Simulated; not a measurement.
C₃H₁₀O₂Si, SMILES [Si@H](O)(OCC)C.

The structure is a stationary point at PBE0-D3(BJ)/def2-SVP. The structure was generated by enumeration; whether it is a known compound was not checked. The values are those of a single conformer.

Two levels are set side by side: PBE/def2-SVPD and PBE0/def2-SVPD. Energy differences of separate SCF runs at the same geometry; the states with an electron removed or added have multiplicity 2 and 2. Differences are taken from unrounded values.

```
quantity                           PBE0
---------------------------------  ----
vertical ionisation energy (eV)    9.83
vertical singlet–triplet gap (eV)  7.12
```

### Question
What does PBE give, and how far is it from PBE0? (An estimate is asked for; the answer gives what the named calculation found.)

### Answer

| quantity | PBE | PBE minus PBE0 |
|---|---|---|
| vertical ionisation energy (eV) | 9.34 | -0.49 |
| vertical singlet–triplet gap (eV) | 6.42 | -0.70 |
